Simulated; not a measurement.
Neutral indium, 49 electrons, occupied as [Kr] 4d10 5s2 5p1.

Method: Dirac Kohn-Sham, PW91, spin-unpolarised, spherical densities, point nucleus; open shells fill j = l - 1/2 first; computed with a radial shooting solver on a logarithmic mesh with Libxc functionals.

Energy parts (eV):
total: -160114.646
kinetic: 168247.162
electron-nucleus: -388546.791
Hartree: 64561.170
exchange-correlation: -4376.187

Orbitals (lengths in bohr, moments of r in powers of bohr; <r^-3> diverges for s and p1/2):
| orbital | occ. | eigenvalue (eV) | <r^-3> | <r^4> | <1/r> | small-component weight |
|---|---|---|---|---|---|---|
| 1s1/2 | 2 | -27740.07 | - | 3.717e-06 | 51.86 | 3.23e-02 |
| 2s1/2 | 2 | -4152.269 | - | 0.0006500 | 12.00 | 6.82e-03 |
| 2p1/2 | 2 | -3872.484 | - | 0.0004204 | 11.98 | 6.84e-03 |
| 2p3/2 | 4 | -3661.517 | 4020 | 0.0004908 | 11.19 | 6.54e-03 |
| 3s1/2 | 2 | -787.7975 | - | 0.02953 | 4.227 | 1.95e-03 |
| 3p1/2 | 2 | -674.8756 | - | 0.02884 | 4.135 | 1.90e-03 |
| 3p3/2 | 4 | -636.7716 | 739.6 | 0.03259 | 3.942 | 1.82e-03 |
| 3d3/2 | 4 | -436.9665 | 115.4 | 0.02837 | 3.785 | 1.70e-03 |
| 3d5/2 | 6 | -429.1597 | 108.0 | 0.02949 | 3.735 | 1.68e-03 |
| 4s1/2 | 2 | -119.4487 | - | 0.9934 | 1.644 | 5.16e-04 |
| 4p1/2 | 2 | -82.5643 | - | 1.352 | 1.524 | 4.56e-04 |
| 4p3/2 | 4 | -75.8983 | 129.3 | 1.550 | 1.462 | 4.31e-04 |
| 4d3/2 | 4 | -19.0116 | 13.09 | 5.383 | 1.148 | 2.82e-04 |
| 4d5/2 | 6 | -18.1509 | 12.08 | 5.751 | 1.130 | 2.75e-04 |
| 5s1/2 | 2 | -8.1689 | - | 102.0 | 0.4941 | 5.80e-05 |
| 5p1/2 | 1 | -2.6843 | - | 476.7 | 0.3561 | 2.89e-05 |
| 5p3/2 | 0 | -2.3852 | 5.656 | 593.7 | 0.3369 | 2.58e-05 |

The highest occupied level is 5p1/2 at -2.684 eV. For comparison, the ionisation energy in NIST's Atomic Spectra Database is 5.786 eV (measured). In exact Kohn-Sham theory the highest level is minus the ionisation energy, but local and semilocal functionals leave it too shallow, through self-interaction and a potential that decays too fast; potentials with the right tail come closer. Summed over all electrons, <r^2> = 58.22 bohr^2, which gives a Langevin (diamagnetic) susceptibility term of -46.1 x 10^-6 cm^3/mol. The density falls to 0.001 e/bohr^3 at r = 4.60 bohr.

Beside tabulated values, note that spin-unpolarised runs miss the spin-polarisation part of the exchange energy of open shells.

The run behind this took 0.22 s (wall time) on one thread (processor not recorded).
